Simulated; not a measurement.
A geometry optimisation was started from the structure below. C2H10OSi2 (intended: SMILES O[SiH2]CC[SiH3]), all coordinates scaled by 0.85.

```xyz
15

O     -2.6189    -0.5730     0.1509
Si    -1.3964     0.0749    -0.3114
C     -0.2274    -0.1760     0.7488
C      0.8653     0.4669     0.4531
Si     1.6793    -0.2169    -0.7393
H     -2.8277    -0.1572     0.8523
H     -1.0757    -0.4015    -1.4209
H     -1.5951     1.3034    -0.4290
H     -0.5395     0.1275     1.5863
H     -0.0599    -1.1025     0.8207
H      0.6741     1.3644     0.2310
H      1.4289     0.4698     1.2103
H      1.9038    -1.4139    -0.4588
H      1.0247    -0.1495    -1.8012
H      2.7646     0.3834    -0.8929
```
Charge 0, spin multiplicity 1.

Q: Does this structure survive relaxation with PBE0/def2-TZVP, restricted, and what comes out?

A: After 17 energy evaluations the energy has fallen by 11.32 eV and the intended bonds are there. The end point (C1): minimum.

Final geometry:
```xyz
15

O     -3.0854    -0.5889     0.2347
Si    -1.6567     0.0075    -0.3398
C     -0.2700    -0.1990     0.9068
C      1.0429     0.5185     0.5642
Si     2.0004    -0.1759    -0.8991
H     -3.4962    -0.1336     0.9702
H     -1.4001    -0.7542    -1.5855
H     -1.7776     1.4604    -0.6637
H     -0.6553     0.1726     1.8656
H     -0.0999    -1.2716     1.0544
H      0.8605     1.5817     0.3690
H      1.7232     0.4892     1.4233
H      2.2373    -1.6339    -0.7119
H      1.2616     0.0153    -2.1763
H      3.3152     0.5117    -1.0117
```

Another start of this set ends 0.021 eV lower at this level (same bonds; that end against this one: another conformation, C–Si–O–H torsions 171° against 68°; C1). Bonds are judged by distance (1.2 times the sum of covalent radii, 1.32 for bridging hydrogen, 1.5 where pieces are held stiffly; atoms across a flat four-ring of two O, N, S or halogen bridges, and doubly bridged s-block atoms, are not joined).
